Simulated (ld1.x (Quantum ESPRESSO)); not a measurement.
## Before and after: TM potential for Po (Z = 84)

ld1.x (Quantum ESPRESSO) 7.5 input, shortened:

```
&input
   title='Po', zed=84., rel=2, dft='REVPBE', iswitch=3,
   config='[Xe] 4f14 5d10 6s2 6p2 6d-2', rel_dist='average'
 /
 &inputp
   pseudotype=2, tm=.true., lloc=-1, rcloc=1.25,
   nlcc=.true., new_core_ps=.true., rcore=0.85
 /
3
6S  1  0   2.00   0.00  1.40  1.40  0.0
6P  2  1   2.00   0.00  2.35  2.35  0.0
6D  3  2  -2.00  -0.05  1.80  1.80  0.0
 &test
   configts(1)='6s2 6p2'
 /
```

Open shells are filled in proportion to 2j + 1 (rel_dist='average').

Change: all radii but the core radius scaled by about 1.30 (s 1.82, p 3.06, d 2.34 bohr); local potential all-electron potential smoothed inside 1.62 bohr (lloc = -1).

Cutoffs: the cutoffs (Ry, on a coarse ladder) from which the occupation-weighted sum of valence levels, in a spherical-Bessel basis at the reference potential, stays within 10 and 1 mRy of its value at 400 Ry; they do not see the model core or the augmentation charge, which bear on the density cutoff. Errors are all-electron minus pseudo energies relative to the spin-unpolarised reference configuration.

**Question.** How do hardness, ghosts and transferability respond?

**Answer.** The potential gets softer (70 Ry and 180 Ry → 30 Ry and 50 Ry); the bound ghosts move from d, p, s to p, s; the number of tests that count goes from 7 to 1. A larger radius leaves more room for a smooth pseudo-wave, so fewer plane waves are needed.

| quantity | base | changed |
| --- | --- | --- |
| cutoff, loose | 70 Ry | 30 Ry |
| cutoff, tight | 180 Ry | 50 Ry |
| loose cutoff by channel (10 mRy a level) | s 40 Ry, p 25 Ry | s 25 Ry, p 6 Ry |
| bound ghosts | d3/2, d5/2, s, p3/2, p1/2 | s, p3/2 |
| tests counted (converged, no solver errors) | 7 of 7 | 1 of 7 |
| error for 6s2 6p0, meV [ΔE 60.37 eV] | -185 | -287 |

Changed file: Tests not counted: 6s2 6p4 (solver errors, printed error -190 eV); 6s2 6p3 (solver errors, printed error -133 eV); 6s2 6p1 (solver errors, printed error +3.9 eV); 6s0 6p6 (pseudo-atom not self-consistent, printed error +568 meV); 6s1 6p5 (solver errors, printed error -172 eV); 6s2 6p4.3 (solver errors, printed error -84.9 eV). A true bound ghost makes a file unfit for plane-wave use even where its test errors are small: the radial tests pick states by their node count and pass the ghost by. Where a test does run into it, the solver fails or the error is huge.

Of two timed runs behind this, the shorter took 2.1 s of wall time and the longer 3.7 s, on one thread (processor not recorded).
